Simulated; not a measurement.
A geometry optimisation was started from the structure below. [Zn(NH3)4]2+, ligands placed rigidly round Zn1: seesaw.

```xyz
17

Zn    -0.2781    -0.4839    -0.0002
N     -0.2781    -0.4839     2.0577
H      0.6581    -0.4602     2.4696
H     -0.7272    -1.3041     2.4719
H     -0.7654     0.3171     2.4676
N     -0.2781    -0.4839    -2.0580
H      0.5542    -0.9087    -2.4747
H     -0.3257     0.4533    -2.4664
H     -1.0661    -0.9893    -2.4709
N      1.7804    -0.4839    -0.0002
H      2.1905    -1.1383     0.6716
H      2.1920     0.4232     0.2333
H      2.1931    -0.7381    -0.9010
N     -1.3089     1.3015    -0.0002
H     -0.7058     2.1211     0.1076
H     -1.9985     1.3816     0.7515
H     -1.8365     1.4767    -0.8593
```
Charge +2, spin multiplicity 1.

Q: Where does a relaxation with PBE0/def2-TZVP, restricted take it?

A: After 54 energy evaluations the energy has fallen by 26.9 kcal/mol and the intended bonds are there, in a shape that is tetrahedral. The end point (Td): minimum.

Final geometry:
```xyz
17

Zn     0.0000     0.0000     0.0001
N     -0.5077    -0.9732     1.7600
H     -0.1801    -0.4920     2.5968
H     -0.1262    -1.9164     1.8247
H     -1.5136    -1.0801     1.8869
N     -0.7113    -1.0835    -1.6193
H     -0.3215    -2.0235    -1.6791
H     -0.5055    -0.6487    -2.5182
H     -1.7226    -1.2114    -1.6072
N      2.0637     0.1624    -0.1296
H      2.5417    -0.7379    -0.1145
H      2.4755     0.6990     0.6331
H      2.3801     0.6211    -0.9833
N     -0.8447     1.8943    -0.0110
H     -0.5448     2.4752     0.7713
H     -1.8630     1.8829     0.0368
H     -0.6202     2.4320    -0.8475
```

Bonds are judged by distance (1.2 times the sum of covalent radii, 1.32 for bridging hydrogen, 1.5 where pieces are held stiffly; atoms across a flat four-ring of two O, N, S or halogen bridges, and doubly bridged s-block atoms, are not joined).
